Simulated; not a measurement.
C$_{5}$H$_{5}$Ga, charge +1, doublet, at a GFN2-xTB geometry of the parent state (such geometries of metal compounds can be far from the true shape) (a state made from the parent by changing its charge; the spin is typed, not shown lowest); PBE0/STO-3G.

Input for the program:
Input:
```yaml
crystal:
  periodic: [false, false, false]
  atoms:
    - {symbol: Ga, position_ang: [0.82046811, 0.07834816, -0.84393474]}
    - {symbol: C, position_ang: [-0.22664510, -1.09131291, 1.11797043]}
    - {symbol: C, position_ang: [-1.23694331, -0.96981387, 0.14704436]}
    - {symbol: C, position_ang: [-1.52780411, 0.39740014, -0.00880099]}
    - {symbol: C, position_ang: [-0.69726776, 1.12088583, 0.86580735]}
    - {symbol: C, position_ang: [0.10689274, 0.20081057, 1.56219039]}
    - {symbol: H, position_ang: [0.14049946, -2.01641121, 1.53457804]}
    - {symbol: H, position_ang: [-1.77666302, -1.78585216, -0.30787105]}
    - {symbol: H, position_ang: [-2.32860640, 0.80860100, -0.60360638]}
    - {symbol: H, position_ang: [-0.75256370, 2.18150219, 1.05606823]}
    - {symbol: H, position_ang: [0.77342765, 0.43554862, 2.37753887]}
basis:
  gaussian:
    orbitals: STO-3G
hamiltonian:
  xc: pbe0
total_charge: 1
magnetization: {spin_polarized: true, initial_magnetization: 1}
```

Output, abridged:

```
Functional definition: PBE0
602 factors; integrals over basis functions are off by at most 4.9e-5 eV
mean field evaluation 1: about -55776.9806 eV, gradient 1.1e2 eV
mean field evaluation 2: about -56705.2846 eV, gradient 1.0e2 eV
mean field evaluation 4: about -56934.8890 eV, gradient 3.3e1 eV
mean field evaluation 8: about -56939.1224 eV, gradient 1.7e1 eV
mean field evaluation 16: about -56947.0802 eV, gradient 9.9e-1 eV
mean field evaluation 32: about -56947.0917 eV, gradient 3.2e-5 eV
mean field evaluation 64: about -56947.0270 eV, gradient 3.4e-3 eV
mean field evaluation 96: about -56947.0917 eV, gradient 1.9e-3 eV
mean field evaluation 128: about -56947.0917 eV, gradient 1.6e-5 eV
mean field -56947.09175271 eV, -2092.7670217868 hartree, gradient 2.1e-6 eV, S^2 0.750232; 8 other end points of the search recorded, 0 dependent functions left out
reference -56947.09177370 eV, -2092.7670225582 hartree; 33, 32 occupied and 15, 16 virtual orbitals, 602 factors
Total energy: -56947.09177370 eV, -2092.7670225582 hartree
```
